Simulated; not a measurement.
`CC1=[N+](C)[Zn-]([CH3])[N]1C` + `[SiH3]N[SiH3]` → `[CH3][Zn][N]([SiH3])[SiH3]` + `C/N=C(\C)NC`  (ligand exchange at a Zn–N bond)

Isolated molecules relaxed with PBE0-D4/def2-TZVP; ΔE leaves out vibrations. CBS: MP2 limit from def2 TZ/QZ plus the TZ coupled-cluster correction, frozen cores. This one scheme is used for every species. DFT in def2-TZVPP. Scalar relativity is left out up to krypton. Each species was taken in one conformer, which may not be the lowest.

| level | ΔE (kJ/mol) | difference from CCSD(T)/CBS |
| --- | --- | --- |
| r2SCAN-D4 | 22.7 | -1.4 |
| r2SCANh-D4 | 24.1 | 0.0 |
| ωB97X-V | 25.2 | 1.1 |
| B2PLYP | 21.0 | -3.1 |
| BLYP | 13.7 | -10.4 |
| PBE0 | 23.0 | -1.1 |
| r2SCANh | 23.5 | -0.6 |
| r2SCAN0 | 25.6 | 1.5 |
| BHLYP | 24.4 | 0.3 |
| HF/def2-SVP | 42.6 | 18.5 |
| CCSD/def2-SVP | 40.1 | 16.0 |
| CCSD(T)/def2-SVP | 40.9 | 16.8 |
| HF/def2-TZVPP | 29.4 | 5.3 |
| HF/def2-QZVPP | 28.5 | 4.4 |
| HF/CBS(def2) | 28.4 | 4.3 |
| CCSD/CBS(def2) | 23.7 | -0.4 |
| CCSD(T)/CBS | 24.1 | 0 |

Largest T1 diagnostic among the species: 0.014.

In def2-TZVPP, CCSD(T) changes the Hartree–Fock value by −3.6 kJ/mol (the triples alone add +0.3 kJ/mol) and MP2 changes it by −8.7 kJ/mol. Leaving LDA and LC-ωPBE aside and taking each functional with its dispersion term where it has one, the values, not all of them listed here, spread over 10.6 kJ/mol, from BLYP-D4 to PBE-QIDH. LDA lies +7.5 kJ/mol from PBE without D4. From r2SCAN to r2SCAN0 (25 % exact exchange), in def2-TZVPP and without D4, ΔE moves by +3.5 kJ/mol.

CCSD(T)/CBS has its own doubt, a few kJ/mol, so smaller differences from it don't rank the levels.

Wall times of runs on species here (10 to 20 atoms): BLYP-D4/def2-TZVPP single point (4 runs), 1.1 to 9 s each on 2 to 4 threads, plus one NVIDIA H100 GPU for 2 of the runs; CCSD(T)/def2-TZVPP single point (2 runs), 13 s to 5.8 min each on 2 to 4 threads, plus one NVIDIA H100 GPU for one of the runs. They ran on AMD EPYC 7R13 or AMD EPYC 9R45 (where recorded). Some hosts and some GPUs were shared with other jobs. The program was a development build.
